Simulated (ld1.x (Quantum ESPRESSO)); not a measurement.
Scattering properties, TM potential for astatine

astatine, norm-conserving Troullier–Martins (Kleinman–Bylander form), made with ld1.x (Quantum ESPRESSO) 7.5 (Wu–Cohen, non-relativistic). Core [Kr] 4d10 4f14, reference 5s2 5p6 5d10 6s2 6p3.5 (charge +1.5). Waves: 5s (bound): rc 1.40 bohr; 5p (bound): rc 1.15 bohr; 5d (bound): rc 1.70 bohr. Local part: the d channel. Core correction: none.

Occupied shells without a wave of their own: 6p, 6s. They enter only through the test configuration that unscreens the potential.

The phase is arctan(r·u′/u) with u = r·R(r), unwrapped; energies in Ry, scanned from -14 to 5 Ry. A pole is an energy at which the radial function vanishes at the test radius. The pseudo phase is shifted by a multiple of π to meet the all-electron one at the reference energy, and phase errors are pseudo minus all-electron; the curves can meet again beyond the range given. Levels narrower than the energy grid can be missing from the lists of poles.

Q: For each channel, where are the poles, and over which energies does the pseudopotential scatter like the atom?

A:

```csv
channel,radius (bohr),reference energy (Ry),"poles, all-electron","poles, pseudo",unbroken range about the reference energy with phases within 0.05 rad,phase error 1 Ry above the reference energy (rad)
s,1.85,-11.91,"-11.78, 4.69","-11.78, 1.91",below -4.0,-0.000
p,1.85,-9.05,-8.82,-8.82,below -0.4,-0.000
d,1.85,-4.28,-3.61,-3.61,below 1.9,-0.001
```

The potential misses its own reference levels by up to 2.5 eV, so it is not fit for use.

Phases in the s channel:

```csv
E (Ry),all-electron,pseudo
-14.00,1.381,1.381
-13.04,1.350,1.349
-12.08,0.599,0.597
-11.12,-1.714,-1.714
-10.16,-1.754,-1.754
-9.20,-1.779,-1.780
-8.24,-1.804,-1.806
-7.28,-1.833,-1.837
-6.32,-1.873,-1.878
-5.36,-1.928,-1.941
-4.40,-2.018,-2.047
-3.44,-2.184,-2.274
-2.48,-2.566,-2.906
-1.52,-3.417,-3.941
-0.56,-4.111,-4.389
0.40,-4.394,-4.568
1.36,-4.528,-4.669
2.32,-4.606,-4.743
3.28,-4.658,-4.816
4.24,-4.697,-4.918
```

The calculation behind this took 1.9 s (wall time) on one thread (processor not recorded).
